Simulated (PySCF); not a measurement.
Cl2Pb, charge +3, doublet, geometry from GFN2-xTB of the parent state (such geometries of metal compounds can be far from the true shape) (a state made from the parent by changing its charge; the spin is typed, not shown lowest) (core potentials on Pb).

The PySCF input:
```python
from pyscf import gto, scf, dft

mol = gto.M(
    atom='''
Pb    0.01015581   -0.01565948    0.63472292
Cl    0.88949124    1.05107845   -1.52042667
Cl   -0.93847809   -0.97554448   -1.54117802
''',
    basis='def2-sv(p)',
    ecp={'Pb': 'def2-sv(p)'},
    charge=3,
    spin=1,
    verbose=4,
)

mf = dft.UKS(mol)
mf.xc = 'pbe0'
mf.kernel()
```

### Question
What does this run give for the nuclear repulsion energy, Mulliken (on the basis functions themselves) charges in atom order, number of basis functions, HOMO energy, <S^2>, total energy?

### Answer

```
Item                                                                                      Result
------------------------------------------------------------------  ----------------------------
nuclear repulsion energy                                                             210.6261 Eh
Mulliken (on the basis functions themselves) charges in atom order  Pb1 1.57, Cl2 0.71, Cl3 0.71
number of basis functions                                                                     62
HOMO energy                                                                            -28.12 eV
<S^2>                                                                                      0.755
total energy                                                                       -1110.9489 Eh
```

These values belong to the state on which the SCF converged, which isn't shown to be the lowest.
